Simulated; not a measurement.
These are the eigenvalues of the occupied orbitals of an atom or ion with whole-number occupations (eV). Method: scalar-relativistic Kohn-Sham, RPBE, spin-polarised, spherical densities, point nucleus; computed with a radial shooting solver on a logarithmic mesh with Libxc functionals.

| orbital | eigenvalue |
|---|---|
| 1s up | -119939.0 |
| 1s down | -119938.7 |
| 2s up | -23083.73 |
| 2s down | -23083.53 |
| 2p up | -19208.72 |
| 2p down | -19208.43 |
| 3s up | -6352.376 |
| 3s down | -6351.520 |
| 3p up | -5279.542 |
| 3p down | -5278.637 |
| 3d up | -4371.136 |
| 3d down | -4370.384 |
| 4s up | -2116.237 |
| 4s down | -2115.505 |
| 4p up | -1763.600 |
| 4p down | -1762.874 |
| 4d up | -1416.632 |
| 4d down | -1415.763 |
| 4f up | -1052.181 |
| 4f down | -1051.007 |
| 5p up | -811.2084 |
| 5p down | -804.8293 |
| 5f up | -542.9963 |

Which element is it, and in what charge state? The configuration may be excited. Open shells, if any, are filled with parallel spins first.

Answer. Z = 93, neptunium, charge +26: Np26+ in [Kr] 4d10 4f14 5p5 5f2. The list shows which subshells hold electrons but not how many an open one holds; the 1s level, -4407.7 hartree, gives Z - s = 93.9 by -(Z - s)^2/2, which with screening and relativity narrows Z to a few neighbours, and the depths of the outer levels then fix element, charge and occupations together.

Cost: the calculation behind this took 0.39 s on one thread (processor not recorded).
